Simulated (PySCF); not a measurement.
# Substituent chemical shifts

Parent skeleton `[SiH3:1][CH2:2][C:3]1=[CH:4][SiH2:5][CH2:6]1`; one hydrogen on atom 4 is replaced by X. Hydrogens on one atom are averaged.

How the numbers were obtained: σ from GIAO-PBE0/pcSseg-1, structure optimised with GFN2-xTB, in PySCF 2.14 (fast rotation and ring inversion assumed for equivalent nuclei, non-relativistic Hamiltonian, a single conformation, in vacuum).

δ = σ(ref) − σ, references computed at the same level: $^{29}$Si (349.16 ppm) and $^{13}$C (186.93 ppm) and $^{1}$H (31.72 ppm) vs TMS.

Parent (X = H): Si1 -69.8, C2 24.1, C3 175.1, C4 130.3, Si5 -55.7, C6 21.3, H(Si1) 3.98, H(C2) 2.12, H(Si5) 4.80 ppm. Effects are Δδ = δ(X) − δ(H), positive for deshielding.

Question: Order these by the shift of Si5, most shielded first.
A. X = CN
B. X = CH2NH2
C. X = cPr
D. X = SO3H
E. X = NHCOCH3

Answer: E (-5.4 ppm), C (-2.6 ppm), B (+1.2 ppm), A (+9.4 ppm), D (+12.5 ppm).

Question: Order these by the shift of C6, most shielded first.
A. X = NMe2
B. X = cPr
C. X = C(S)CH3
D. X = NHCOCH3
E. X = CN

Answer: A (-6.4 ppm), B (-3.8 ppm), C (-0.5 ppm), E (+1.2 ppm), D (+7.1 ppm).

Question: Order these by the shift of C3, most shielded first.
A. X = CH2NH2
B. X = NHCOCH3
C. X = C(S)CH3
D. X = nPr
E. X = cPr
F. X = SO3H

Answer: B (-41.4 ppm), E (-15.8 ppm), A (-12.1 ppm), D (-10.0 ppm), C (-2.7 ppm), F (+22.5 ppm).

Timing: 10 timed runs behind this (PBE0/pcSseg-1 NMR shielding; inputs of 16 to 25 atoms) took 79 s to 3.8 min of wall time each (median 2.9 min), on one thread of Intel Xeon at 2.5 GHz. The hosts were shared with other jobs.
